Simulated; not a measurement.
A short molecular-dynamics run on `C[CH2][Ga]([Cl])[Br]`.

```yaml
crystal:
  periodic: [false, false, false]
  atoms:
    - {symbol: C, position_ang: [0.233894, -1.176390, 0.690561]}
    - {symbol: C, position_ang: [0.538811, 0.279323, 0.368757]}
    - {symbol: Ga, position_ang: [-0.623927, 1.068273, -0.995231]}
    - {symbol: Cl, position_ang: [-2.180651, -0.055162, -1.947928]}
    - {symbol: Br, position_ang: [-0.449280, 3.232976, -1.707985]}
    - {symbol: H, position_ang: [-0.783728, -1.304586, 1.064943]}
    - {symbol: H, position_ang: [0.917222, -1.556535, 1.455006]}
    - {symbol: H, position_ang: [0.334092, -1.815968, -0.188667]}
    - {symbol: H, position_ang: [1.563836, 0.409578, 0.007879]}
    - {symbol: H, position_ang: [0.449733, 0.918491, 1.252664]}
basis:
  gaussian: {orbitals: "6-31G*"}
hamiltonian: {xc: {name: PBE}, dispersion: d3bj}
md: {timestep: 2 fs, n_steps: 50, ensemble: nve, temperature: 700, initial_velocities: maxwell_boltzmann, seed: 857}
```

```sh
$ dft run in.yaml --threads 4 --pin off --events-out ev --progress --plain --max-ram 10444MiB
```

```
step  time (fs)  potential energy (eV)  kinetic (eV)  T (K)  conserved (eV)
   0        0.0           -137063.5223        0.7239    700    -137062.7984
   1        2.0           -137063.3514        0.5947    575    -137062.7567
   2        4.0           -137063.2614        0.4811    465    -137062.7803
   3        6.0           -137063.1061        0.3514    340    -137062.7547
   4        8.0           -137063.1629        0.4035    390    -137062.7594
   5       10.0           -137063.3634        0.5737    555    -137062.7898
   6       12.0           -137063.3436        0.5788    560    -137062.7648
   7       14.0           -137063.3071        0.5206    503    -137062.7865
   8       16.0           -137063.1151        0.3541    342    -137062.7610
   9       18.0           -137063.0522        0.2982    288    -137062.7541
  10       20.0           -137063.2215        0.4420    427    -137062.7795
  11       22.0           -137063.2924        0.5192    502    -137062.7732
  12       24.0           -137063.3140        0.5301    513    -137062.7839
  13       26.0           -137063.1905        0.4173    404    -137062.7732
  14       28.0           -137063.0377        0.2842    275    -137062.7535
  15       30.0           -137063.1220        0.3478    336    -137062.7741
  16       32.0           -137063.1790        0.4065    393    -137062.7725
  17       34.0           -137063.2444        0.4676    452    -137062.7768
  18       36.0           -137063.2342        0.4500    435    -137062.7842
  19       38.0           -137063.0497        0.2951    285    -137062.7546
  20       40.0           -137063.0775        0.3090    299    -137062.7684
  21       42.0           -137063.1437        0.3653    353    -137062.7785
  22       44.0           -137063.1694        0.4112    398    -137062.7582
  23       46.0           -137063.2779        0.4822    466    -137062.7956
  24       48.0           -137063.1034        0.3446    333    -137062.7589
  25       50.0           -137063.0793        0.3200    309    -137062.7593
  26       52.0           -137063.2116        0.4241    410    -137062.7875
  27       54.0           -137063.1737        0.4243    410    -137062.7494
  28       56.0           -137063.3483        0.5461    528    -137062.8022
  29       58.0           -137063.2700        0.4948    478    -137062.7752
  30       60.0           -137063.1501        0.3888    376    -137062.7613
  31       62.0           -137063.2030        0.4168    403    -137062.7862
  32       64.0           -137063.1222        0.3551    343    -137062.7672
  33       66.0           -137063.1837        0.4077    394    -137062.7760
  34       68.0           -137063.2557        0.4654    450    -137062.7903
  35       70.0           -137063.1028        0.3420    331    -137062.7608
  36       72.0           -137063.1119        0.3357    325    -137062.7762
  37       74.0           -137063.0773        0.2876    278    -137062.7897
  38       76.0           -137062.9250        0.1856    179    -137062.7394
  39       78.0           -137063.0821        0.2870    278    -137062.7951
  40       80.0           -137063.0007        0.2395    232    -137062.7613
  41       82.0           -137063.0404        0.2741    265    -137062.7663
  42       84.0           -137063.1413        0.3477    336    -137062.7936
  43       86.0           -137062.9867        0.2346    227    -137062.7521
  44       88.0           -137063.0330        0.2460    238    -137062.7870
  45       90.0           -137063.0064        0.2355    228    -137062.7710
  46       92.0           -137063.0077        0.2471    239    -137062.7606
  47       94.0           -137063.1798        0.3922    379    -137062.7875
  48       96.0           -137063.1617        0.3819    369    -137062.7797
  49       98.0           -137063.1055        0.3324    321    -137062.7731
  50      100.0           -137063.0820        0.3026    293    -137062.7793
```

Velocities are drawn at the set temperature; a run this short doesn't reach equilibrium.

Frames (Å, forces in eV/Å):

```xyz
10
time=0.0 fs
C     0.234   -1.176    0.691   -0.047    0.044   -0.059
C     0.539    0.279    0.369   -0.033   -0.047   -0.010
Ga   -0.624    1.068   -0.995    0.177   -0.040    0.174
Cl   -2.181   -0.055   -1.948   -0.324   -0.240   -0.195
Br   -0.449    3.233   -1.708    0.029    0.376   -0.125
H    -0.784   -1.305    1.065   -0.338   -0.046    0.134
H     0.917   -1.557    1.455    0.239   -0.118    0.262
H     0.334   -1.816   -0.189    0.041   -0.219   -0.290
H     1.564    0.410    0.008    0.318    0.058   -0.158
H     0.450    0.918    1.253   -0.063    0.232    0.269
10
time=6.0 fs
C     0.272   -1.158    0.708   -0.727    1.498    0.380
C     0.528    0.336    0.358    1.355   -0.161    0.384
Ga   -0.615    1.041   -0.991   -0.654    0.539   -0.697
Cl   -2.215   -0.052   -1.976    0.043   -0.058    0.030
Br   -0.445    3.237   -1.700   -0.001    0.073   -0.049
H    -0.793   -1.162    1.028    0.327   -0.474    0.571
H     0.985   -1.364    1.596   -0.992   -0.764   -1.619
H     0.199   -1.728   -0.267    1.034   -0.197    1.162
H     1.560    0.442   -0.064   -0.323    0.134    0.150
H     0.487    1.061    1.217   -0.061   -0.591   -0.311
10
time=12.0 fs
C     0.280   -1.093    0.727   -1.554    1.446   -0.333
C     0.547    0.381    0.354    0.673   -1.309    0.033
Ga   -0.610    1.016   -0.989   -1.330    0.798   -1.220
Cl   -2.249   -0.050   -2.003    0.373    0.121    0.226
Br   -0.441    3.240   -1.692   -0.012   -0.162    0.005
H    -0.738   -1.161    1.158    0.062   -0.250   -0.171
H     0.935   -1.450    1.462    1.471   -0.555    1.511
H     0.358   -1.760   -0.116   -0.094   -0.388   -0.718
H     1.527    0.518   -0.115    0.490   -0.005    0.009
H     0.498    1.089    1.171   -0.080    0.303    0.658
10
time=18.0 fs
C     0.275   -1.014    0.753    2.585   -3.456    0.873
C     0.591    0.402    0.357    0.362    0.215    0.865
Ga   -0.611    0.996   -0.994   -1.332    0.880   -1.201
Cl   -2.280   -0.046   -2.028    0.588    0.214    0.378
Br   -0.436    3.244   -1.683   -0.030   -0.312    0.036
H    -0.676   -1.232    1.252   -0.364    0.355   -0.337
H     1.042   -1.560    1.470   -0.830    1.690   -0.367
H     0.486   -1.801   -0.040   -0.987    1.012   -0.144
H     1.579    0.581   -0.125   -0.101   -0.321    0.398
H     0.492    1.117    1.217    0.108   -0.277   -0.500
10
time=24.0 fs
C     0.318   -1.005    0.798   -0.775   -0.014   -0.794
C     0.641    0.419    0.379   -0.762   -0.085   -0.125
Ga   -0.618    0.979   -1.004   -0.637    0.878   -0.797
Cl   -2.305   -0.040   -2.050    0.671    0.213    0.463
Br   -0.432    3.246   -1.675   -0.082   -0.378    0.036
H    -0.693   -1.191    1.230    0.329    0.502   -0.015
H     1.057   -1.278    1.512    0.854   -0.934    0.910
H     0.347   -1.640   -0.098    0.325   -0.443    0.113
H     1.651    0.554   -0.037    0.051   -0.113   -0.005
H     0.509    1.129    1.198    0.027    0.374    0.214
10
time=30.0 fs
C     0.363   -1.005    0.835    0.128    1.326    0.485
C     0.673    0.437    0.401   -0.410   -0.088   -0.236
Ga   -0.628    0.967   -1.019   -0.033    0.840   -0.472
Cl   -2.323   -0.033   -2.067    0.675    0.187    0.488
Br   -0.429    3.246   -1.667   -0.119   -0.417    0.041
H    -0.663   -1.014    1.227   -0.039   -0.298    0.520
H     1.132   -1.198    1.648   -0.825   -0.916   -0.919
H     0.300   -1.591   -0.096    0.759   -0.751    0.535
H     1.718    0.495    0.054   -0.123    0.305   -0.360
H     0.542    1.205    1.191   -0.013   -0.187   -0.081
10
time=36.0 fs
C     0.398   -0.970    0.876    0.108   -1.060    0.694
C     0.695    0.450    0.415    0.334   -0.289   -0.553
Ga   -0.639    0.959   -1.035    0.219    0.652   -0.112
Cl   -2.335   -0.023   -2.079    0.624    0.160    0.441
Br   -0.425    3.244   -1.658   -0.111   -0.428    0.036
H    -0.602   -0.928    1.349   -0.006   -0.660   -0.195
H     1.087   -1.425    1.652   -0.222    0.869   -0.296
H     0.461   -1.758    0.066   -0.485    0.838    0.327
H     1.738    0.528    0.035   -0.388    0.266   -0.241
H     0.568    1.246    1.181   -0.072   -0.348   -0.102
10
time=42.0 fs
C     0.428   -0.953    0.934   -0.177   -0.380    0.777
C     0.719    0.452    0.412   -1.023   -0.724   -0.648
Ga   -0.649    0.955   -1.053    0.287    0.533    0.284
Cl   -2.341   -0.012   -2.087    0.489    0.084    0.332
Br   -0.423    3.241   -1.650   -0.089   -0.371    0.000
H    -0.554   -1.031    1.429   -0.203    0.197   -0.273
H     1.076   -1.435    1.670    0.907    0.856    0.796
H     0.496   -1.761    0.231   -0.414   -0.355   -1.494
H     1.682    0.638   -0.073    0.300   -0.212   -0.042
H     0.566    1.217    1.171   -0.078    0.372    0.268
10
time=48.0 fs
C     0.458   -0.961    1.002    1.195   -0.515   -0.611
C     0.718    0.442    0.393   -1.476    0.397    0.012
Ga   -0.657    0.953   -1.069    0.357    0.494    0.529
Cl   -2.342    0.000   -2.092    0.309   -0.016    0.204
Br   -0.420    3.236   -1.641   -0.075   -0.291   -0.040
H    -0.554   -1.085    1.433    0.223    0.500    0.246
H     1.267   -1.158    1.837   -1.352   -0.185   -1.554
H     0.418   -1.714    0.133    0.755    0.433    1.304
H     1.657    0.673   -0.166   -0.136   -0.561    0.542
H     0.554    1.236    1.174    0.201   -0.256   -0.631
10
time=54.0 fs
C     0.503   -0.965    1.052   -2.350    2.679   -2.045
C     0.675    0.433    0.369   -0.823   -0.709   -0.675
Ga   -0.664    0.953   -1.082    0.469    0.386    0.519
Cl   -2.340    0.012   -2.095    0.155   -0.084    0.104
Br   -0.418    3.230   -1.632   -0.076   -0.205   -0.060
H    -0.498   -0.994    1.505    0.101   -0.261    0.244
H     1.255   -0.989    1.750    2.080   -0.853    2.101
H     0.548   -1.670    0.258    0.335   -1.399   -0.495
H     1.645    0.547   -0.130    0.206   -0.057   -0.103
H     0.582    1.258    1.068   -0.096    0.504    0.410
10
time=60.0 fs
C     0.529   -0.919    1.068    1.423   -1.169    1.518
C     0.613    0.413    0.333    1.029    0.004   -0.013
Ga   -0.668    0.956   -1.093    0.305    0.252    0.260
Cl   -2.337    0.023   -2.097    0.024   -0.131    0.018
Br   -0.416    3.223   -1.624   -0.054   -0.137   -0.058
H    -0.412   -0.982    1.657    0.227   -0.513   -0.333
H     1.414   -1.036    1.867   -1.577    0.636   -1.265
H     0.756   -1.851    0.430   -0.910    1.216    0.429
H     1.640    0.403   -0.101   -0.362    0.506   -0.388
H     0.594    1.325    0.994   -0.104   -0.665   -0.168
10
time=66.0 fs
C     0.571   -0.888    1.112   -1.636   -0.796   -0.312
C     0.574    0.386    0.293    0.798   -0.389   -0.098
Ga   -0.671    0.960   -1.103   -0.073    0.126    0.163
Cl   -2.333    0.032   -2.098   -0.125   -0.187   -0.105
Br   -0.415    3.215   -1.616   -0.011   -0.020   -0.089
H    -0.303   -1.107    1.727   -0.751    0.439    0.018
H     1.340   -0.915    1.819    1.904    0.551    1.478
H     0.733   -1.840    0.615   -0.012   -0.210   -1.115
H     1.563    0.409   -0.206   -0.056    0.280   -0.223
H     0.573    1.277    0.932   -0.039    0.207    0.282
10
time=72.0 fs
C     0.595   -0.883    1.170    0.507   -0.062    0.098
C     0.557    0.354    0.253    0.156    0.551    0.702
Ga   -0.674    0.964   -1.111   -0.492    0.014    0.209
Cl   -2.330    0.040   -2.101   -0.287   -0.252   -0.241
Br   -0.413    3.207   -1.608    0.040    0.132   -0.137
H    -0.337   -1.098    1.757    0.446    0.659   -0.225
H     1.478   -0.662    1.910   -1.345   -1.012   -1.139
H     0.697   -1.797    0.538    0.613    0.198    0.518
H     1.468    0.497   -0.367    0.307   -0.342    0.435
H     0.538    1.244    0.918    0.055    0.113   -0.220
10
time=78.0 fs
C     0.615   -0.880    1.215    0.528    1.023   -2.467
C     0.548    0.335    0.231    0.669    0.889    0.724
Ga   -0.679    0.968   -1.119   -0.467   -0.233    0.213
Cl   -2.331    0.045   -2.106   -0.394   -0.279   -0.305
Br   -0.412    3.200   -1.601    0.057    0.282   -0.163
H    -0.319   -0.913    1.756   -0.411   -0.544    0.425
H     1.466   -0.627    1.859    0.037   -0.462    0.352
H     0.839   -1.751    0.559   -0.285   -0.172    0.878
H     1.461    0.487   -0.398    0.142   -0.370    0.520
H     0.521    1.263    0.856    0.125   -0.133   -0.177
10
time=84.0 fs
C     0.636   -0.849    1.207   -0.610    0.563    0.780
C     0.557    0.336    0.227    1.132   -0.226    0.292
Ga   -0.687    0.971   -1.126   -0.091   -0.526    0.189
Cl   -2.335    0.048   -2.114   -0.404   -0.268   -0.273
Br   -0.410    3.194   -1.595    0.047    0.392   -0.159
H    -0.304   -0.875    1.817    0.524   -0.506   -0.319
H     1.480   -0.716    1.924   -0.297    0.494   -0.118
H     0.907   -1.814    0.778   -0.606   -0.359   -0.569
H     1.527    0.370   -0.292    0.152    0.195   -0.352
H     0.543    1.284    0.777    0.153    0.241    0.529
10
time=90.0 fs
C     0.644   -0.812    1.203    0.255   -2.038    2.197
C     0.599    0.339    0.234    1.150    0.799    0.128
Ga   -0.695    0.972   -1.131    0.350   -0.650    0.536
Cl   -2.343    0.048   -2.124   -0.340   -0.253   -0.212
Br   -0.408    3.190   -1.589    0.032    0.476   -0.181
H    -0.237   -0.981    1.840   -0.544    0.642   -0.021
H     1.467   -0.672    2.008   -0.760    0.091   -1.242
H     0.782   -1.893    0.879    0.248    1.176   -0.713
H     1.602    0.307   -0.263   -0.478    0.388   -0.278
H     0.618    1.311    0.813    0.086   -0.629   -0.212
10
time=96.0 fs
C     0.638   -0.815    1.242   -2.018    0.285   -1.480
C     0.667    0.355    0.243   -0.722   -0.106   -0.243
Ga   -0.702    0.969   -1.134    0.606   -0.649    0.987
Cl   -2.354    0.046   -2.137   -0.238   -0.222   -0.156
Br   -0.406    3.187   -1.584    0.013    0.557   -0.234
H    -0.293   -0.907    1.832   -0.025    0.339   -0.123
H     1.413   -0.576    1.908    1.583   -0.286    1.309
H     0.733   -1.759    0.726    0.521   -0.711   -0.100
H     1.589    0.354   -0.349    0.289   -0.137   -0.161
H     0.722    1.252    0.844   -0.009    0.930    0.201
10
time=100.0 fs
C     0.614   -0.819    1.260    1.640    0.991   -2.047
C     0.706    0.369    0.247   -0.553    1.022    0.147
Ga   -0.704    0.966   -1.133    0.641   -0.586    1.106
Cl   -2.363    0.043   -2.146   -0.138   -0.182   -0.094
Br   -0.404    3.187   -1.582   -0.003    0.555   -0.256
H    -0.331   -0.775    1.794   -0.236   -0.405    0.278
H     1.503   -0.589    1.921   -0.806   -0.835   -0.114
H     0.791   -1.715    0.610   -0.342   -0.046    1.125
H     1.597    0.375   -0.427   -0.101   -0.313    0.469
H     0.789    1.306    0.863   -0.102   -0.201   -0.614
```

Run time 94 s (4 threads of an Arm Neoverse V1 on a shared host); peak host memory 0.21 GiB.
